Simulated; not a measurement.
Values are calculated unless marked as measured or tabulated.
Ionisation of the americium ion Am+, [Rn] 5f7 7s1, to [Rn] 5f7 as the strength of local exchange is varied. Level of theory: scalar-relativistic Kohn-Sham, Slater X-alpha exchange (alpha = 2/3 is LDA exchange), no correlation, spin-polarised, spherical densities, finite nucleus; open shells are filled with parallel spins first (spin-orbit coupling, left out, can overturn this in heavy ions); Fermi nuclear charge, rms radius 5.9048 fm (a radial shooting solver on a logarithmic mesh with Libxc functionals).

alpha = 0.667: E(Am+) (hartree) -30341.4159; exchange (hartree) -475.6827; IE (eV) 11.806; -e of the level emptied (eV) 9.113 (7s); <r> of it (bohr) 3.694
alpha = 0.761: E(Am+) (hartree) -30409.1064; exchange (hartree) -543.9956; IE (eV) 12.374; -e of the level emptied (eV) 9.709 (7s); <r> of it (bohr) 3.616
alpha = 0.813: E(Am+) (hartree) -30446.6205; exchange (hartree) -581.9190; IE (eV) 12.696; -e of the level emptied (eV) 10.049 (7s); <r> of it (bohr) 3.575
alpha = 0.969: E(Am+) (hartree) -30559.4534; exchange (hartree) -696.2576; IE (eV) 13.689; -e of the level emptied (eV) 11.109 (7s); <r> of it (bohr) 3.455
alpha = 1.016: E(Am+) (hartree) -30593.5333; exchange (hartree) -730.8724; IE (eV) 13.997; -e of the level emptied (eV) 11.439 (7s); <r> of it (bohr) 3.421
alpha = 1.025: E(Am+) (hartree) -30600.0637; exchange (hartree) -737.5096; IE (eV) 14.056; -e of the level emptied (eV) 11.503 (7s); <r> of it (bohr) 3.414

NIST Atomic Spectra Database: 11.7 +/- 0.4 eV (semi-empirical). The central value is not met in this range of alpha. Open shells are spherical and high-spin; term and fine-structure splittings are not resolved. Spin-orbit splitting is averaged out at the scalar-relativistic level.

Timing: 12 timed runs behind this needed 0.47 to 0.6 s of wall time each (median 0.54 s), on one thread (processor not recorded).
